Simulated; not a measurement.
The plutonium ion Pu18+, 76 electrons, occupied as [Xe] 4f14 5d8 (the NIST ground configuration).

All-electron calculation, scalar-relativistic Kohn-Sham, PBE, spin-unpolarised, spherical densities, point nucleus. Program: a radial shooting solver on a logarithmic mesh with Libxc functionals.

Energy parts (Ry):
| part | energy |
|---|---|
| total | -58940.0118 |
| kinetic | 70123.7101 |
| electron-nucleus | -147893.3644 |
| Hartree | 19783.5778 |
| exchange-correlation | -953.9353 |

Orbitals (lengths in bohr, moments of r in powers of bohr; <r^-3> diverges for s and p1/2; r(90%) holds 90 % of the orbital's charge):
| orbital | occ. | eigenvalue (Ry) | <1/r> | <r> | <r^-3> | r(90%) |
|---|---|---|---|---|---|---|
| 1s | 2 | -9023.999 | 128.1 | 0.01320 | - | 0.0245 |
| 2s | 2 | -1722.920 | 30.17 | 0.05541 | - | 0.0867 |
| 2p | 6 | -1423.705 | 24.83 | 0.05199 | 52130 | 0.0851 |
| 3s | 2 | -457.8739 | 11.09 | 0.1430 | - | 0.210 |
| 3p | 6 | -375.2995 | 9.600 | 0.1479 | 12760 | 0.221 |
| 3d | 10 | -306.4133 | 8.884 | 0.1346 | 1389 | 0.208 |
| 4s | 2 | -137.5151 | 4.854 | 0.3086 | - | 0.441 |
| 4p | 6 | -110.5260 | 4.244 | 0.3333 | 3409 | 0.481 |
| 4d | 10 | -84.32317 | 3.838 | 0.3449 | 340.5 | 0.509 |
| 4f | 14 | -56.90086 | 3.504 | 0.3378 | 77.26 | 0.521 |
| 5s | 2 | -50.12042 | 2.250 | 0.6264 | - | 0.879 |
| 5p | 6 | -41.33785 | 1.965 | 0.6955 | 895.0 | 0.980 |
| 5d | 8 | -32.14176 | 1.708 | 0.7778 | 80.80 | 1.11 |

The highest occupied level is 5d at -437.31 eV. For comparison, the ionisation energy in NIST's Atomic Spectra Database is 444 eV (theoretical). In exact Kohn-Sham theory the highest level is minus the ionisation energy; the functional's error, spin-orbit coupling or QED terms that a run lacks, the filling of open shells and the uncertainty of a tabulated value can all part the two.

Beside tabulated values, note that spin-unpolarised runs miss the spin-polarisation part of the exchange energy of open shells, and scalar-relativistic runs lack spin-orbit coupling.

The run behind this needed 0.21 s (wall time) on one thread (processor not recorded).
